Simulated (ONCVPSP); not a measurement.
Before and after: ONCV potential for Fr

- Element: Fr (Z = 87)
- Generator: ONCVPSP 4.0.1
- Type: optimised norm-conserving Vanderbilt (ONCV)
- Functional: BLYP
- Relativity: scalar-relativistic
- Frozen core: [Xe] 4f14 5d10
- Valence charge: 9
- Reference configuration: 6s2 6p6 7s0.75 (charge +0.25)
- Partial waves: 6s+7s: rc 3.00 bohr, ncon 4, nbas 8, qcut 4.8 1/bohr, 2 projectors; 6p: rc 3.55 bohr, ncon 3, nbas 7, qcut 3.3 1/bohr, 2 projectors, debl 0.5 Ha; d scattering state at 0.32 Ha: rc 3.75 bohr, ncon 4, nbas 7, qcut 2.6 1/bohr, 2 projectors, debl 3.2 Ha; f scattering state at 0.19 Ha: rc 2.95 bohr, ncon 4, nbas 7, qcut 3.8 1/bohr, 2 projectors, debl 2 Ha
- Local potential: polynomial inside 2.80 bohr (lpopt 2, dvloc0 0 Ha)
- Core correction: Teter function, fcfact 1.75, rcfact 1.45

In the d channel the program set the typed energies aside and used 0.050, 3.250 Ha.

All-electron outer shells of the reference configuration (BLYP, scalar-relativistic, ld1.x):

| shell | level (eV) | outermost node (bohr) | outermost maximum (bohr) |
| --- | --- | --- | --- |
| 6s | -29.46 | 0.88 | 1.58 |
| 6p | -13.17 | 1.01 | 1.93 |
| 7s | -3.05 | 2.12 | 4.41 |

Change: core correction Teter function, fcfact 1.75, rcfact 1.6.

Cutoffs: the cutoffs (Ha) at which the residual kinetic energy of the hardest occupied pseudo-wave falls to 1 and 0.1 mHa per electron; they do not see the model core or the augmentation charge, which bear on the density cutoff. Errors are all-electron minus pseudo energies relative to the spin-unpolarised reference configuration.

Question: Predict the effect on cutoff, ghosts and configuration errors.

Answer: The potential gets neither clearly harder nor softer (6.5 Ha and 8.0 Ha → 6.5 Ha and 8.0 Ha); of the 4 tests that both files solve, the error grows in 1 and shrinks in 0 by more than 15 % and 0.3 meV (median size 0.2 → 0.6 meV); neither file shows a bound ghost. A model core, the more so a compact one, raises the density cutoff, which this test does not measure.

| quantity | base | changed |
| --- | --- | --- |
| cutoff, loose | 6.5 Ha | 6.5 Ha |
| cutoff, tight | 8.0 Ha | 8.0 Ha |
| bound ghosts | none | none |
| GHOST(+) flags under 300 eV | d at 85.0 eV | d at 85.0 eV |
| error for 6s2 6p6 7s1, meV [ΔE -0.64 eV] | 0.0 | 0.0 |
| error for 6s2 6p6 7s0, meV [ΔE 3.41 eV] | -0.3 | -1.0 |
| error for 6s2 6p6 7s0.5, meV [ΔE 0.88 eV] | -0.1 | -0.1 |
| error for 6s1 6p6 7s1, meV [ΔE 32.48 eV] | -91 | -97 |
| s: phases at 3.04 bohr within 0.05 rad from the reference energy up to (Ha; the scan ends near 5) | 3.1 | 3.1 |
| p: phases at 3.59 bohr within 0.05 rad from the reference energy up to (Ha; the scan ends near 5) | 2.0 | 2.0 |
| d: phases at 3.82 bohr within 0.05 rad from the reference energy up to (Ha; the scan ends near 5) | 0.3 | 0.3 |
| f: phases at 3.00 bohr within 0.05 rad from the reference energy up to (Ha; the scan ends near 5) | 0.9 | 0.9 |
| rms error of d²Exc/dni dnj with the model core, mHa | 2.00 | 1.35 |

Base: The cutoffs count occupied waves only; projector 2 of the f channel, the hardest unoccupied one, needs 30 Ha at the loose tolerance. Changed file: The cutoffs count occupied waves only; projector 2 of the f channel, the hardest unoccupied one, needs 30 Ha at the loose tolerance.

Of two timed runs behind this, the shorter needed 7.4 s of wall time and the longer 7.5 s, on one thread (processor not recorded).
